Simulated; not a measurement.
`CCB(C)O` + `O[Si](Cl)(Cl)Cl` → `CCBO` + `CO[Si](Cl)(Cl)Cl`  (redistribution)

Calculated with an electronic-structure code (gas phase, PBE0-D4/def2-TZVP geometries, no zero-point term in ΔE). CBS: MP2 limit from def2 TZ/QZ plus the TZ coupled-cluster correction, frozen cores. Functionals use def2-TZVPP. One conformer a species, not always the lowest.

```
        level  ΔE (kJ/mol)
  LDA (SPW92)        111.5
HF/def2-QZVPP         86.5
```

Q: What does CCSD(T)/CBS give? (An estimate is asked.)

A: The calculation gave: +103.6 kJ/mol. The listed levels differ from it by 7.9, -17.1 kJ/mol.

Largest T1 diagnostic among the species: 0.011.

Leaving LDA and LC-ωPBE aside and taking each functional with its dispersion term where it has one, the values, not all of them listed here, spread over 14.9 kJ/mol, from BLYP-D4 to B97M-V. LDA lies +8.2 kJ/mol from PBE without D4. At CCSD(T), def2-SVP lies −14.9 kJ/mol from the extrapolated value and def2-TZVPP −2.3 kJ/mol.

CCSD(T)/CBS has its own doubt, a few kJ/mol and more with outer-core shells, so smaller differences from it don't rank the levels.

Wall times of runs on species here (6 to 14 atoms): BLYP-D4/def2-TZVPP single point (4 runs), 2.4 to 4.3 s each; PBE0-D4/def2-TZVP vibrational analysis (4 runs), 2.7 to 4 min each. They ran on 2 to 4 threads of Arm Neoverse V1 or Arm Neoverse V2 (where recorded). Some hosts were shared with other jobs. The program was a development build.
